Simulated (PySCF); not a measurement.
One formula, C3H6F3NSi, several structures.

PySCF, wB97X-D/def2-SVPD, density fitting, gas phase; each molecule at its own PBE0-D3(BJ)/def2-SVP geometry, one conformer. Singlet excitations by full TDDFT with frozen cores, triplets by Tamm–Dancoff TDDFT and ionisation energies by ΔSCF, from the lowest of the holes tried. 

Torsions of the conformers computed, which needn't be the lowest (atom-mapped SMILES):
- `[CH2:1]=[N:2][Si@@H:3]([CH3:4])[C:5]([F:6])([F:7])[F:8]`: C1–N2–Si3–C4 125°, N2–Si3–C5–F6 59°
- `[CH2:1]=[C:2]([SiH2:3][NH2:4])[C:5]([F:6])([F:7])[F:8]`: C1–C2–Si3–N4 21°, C1–C2–C5–F6 -112°, H–N4–Si3–C2 71°, H–N4–Si3–C2 -147°
- `[F:1][C:2]([F:3])([F:4])[CH2:5]/[CH:6]=[N:7]\[SiH3:8]`: F1–C2–C5–C6 -61°, C2–C5–C6–N7 135°
- `[F:1][C:2]([F:3])=[C:4]([F:5])[CH2:6][NH:7][SiH3:8]`: C2–C4–C6–N7 -114°, C4–C6–N7–Si8 -79°
- `[NH2:1][SiH2:2][CH2:3][C:4]([F:5])=[C:6]([F:7])[F:8]`: N1–Si2–C3–C4 52°, Si2–C3–C4–F5 58°, H–N1–Si2–C3 -62°, H–N1–Si2–C3 158°
- `[F:1][C:2]([F:3])([F:4])[CH2:5]/[CH:6]=[N:7]/[SiH3:8]`: F1–C2–C5–C6 -178°, C2–C5–C6–N7 132°

Reference: `C=N[Si@@H](C)C(F)(F)F`, with HOMO energy -9.42 eV, LUMO energy 0.53 eV, lowest singlet excitation 4.10 eV, lowest triplet excitation 3.54 eV, mean polarisability 72.7 au, dipole moment 3.44 D and vertical ionisation energy 9.71 eV.

Changes against it:

```csv
molecule,Δ electronic energy (kcal/mol),Δ HOMO energy (eV),Δ LUMO energy (eV),Δ lowest singlet excitation (eV),Δ lowest triplet excitation (eV),Δ mean polarisability (au),Δ dipole moment (D),Δ vertical ionisation energy (eV)
FC(F)=C(F)CN[SiH3],+27.5,+0.38,+1.20,+2.20,+1.02,+2.2,-1.97,-0.48
N[SiH2]CC(F)=C(F)F,+10.5,+0.54,+1.20,+2.23,+0.96,+1.3,-1.76,-0.52
FC(F)(F)C/C=N/[SiH3],+2.3,-0.08,+0.08,+0.24,+0.23,+2.7,-1.85,-0.05
```

Rows whose labels were lost:

| row | Δ electronic energy (kcal/mol) | Δ HOMO energy (eV) | Δ LUMO energy (eV) | Δ lowest singlet excitation (eV) | Δ lowest triplet excitation (eV) | Δ mean polarisability (au) | Δ dipole moment (D) | Δ vertical ionisation energy (eV) |
| --- | --- | --- | --- | --- | --- | --- | --- | --- |
| P | -7.5 | -0.32 | +0.20 | +2.01 | +0.78 | -0.2 | -0.05 | +0.37 |
| Q | +4.8 | +0.15 | +0.04 | +0.01 | +0.04 | +1.9 | -1.76 | -0.27 |

Task: Which row belongs to which of `C=C([SiH2]N)C(F)(F)F` and `FC(F)(F)C/C=N\[SiH3]`?

Result: P = `C=C([SiH2]N)C(F)(F)F` and Q = `FC(F)(F)C/C=N\[SiH3]`. P and Q are told apart most clearly by the lowest singlet excitation (+2.01 against +0.01 eV); Q lies nearest to the labelled row of `FC(F)(F)C/C=N/[SiH3]`.

Task: Which row has the smallest HOMO–LUMO gap and which the largest, and does the HOMO or the LUMO shift more there?

Result: Smallest, counted from the reference: Q, -0.11 eV (HOMO +0.15, LUMO +0.04), the larger shift being that of the HOMO. Largest: `FC(F)=C(F)CN[SiH3]`, +0.82 eV (HOMO +0.38, LUMO +1.20), the larger shift being that of the LUMO.

wB97X-D is run here without its empirical dispersion term; that term would change no orbital, density or response property at a fixed geometry.

Run times: 6 timed runs behind this (TDDFT wB97X-D/def2-SVPD; inputs of 14 atoms) took 1.7 to 7 min of wall time each (median 4.3 min), on one thread of various Arm Neoverse and Intel Xeon processors. The hosts were shared with other jobs, which can slow a run.
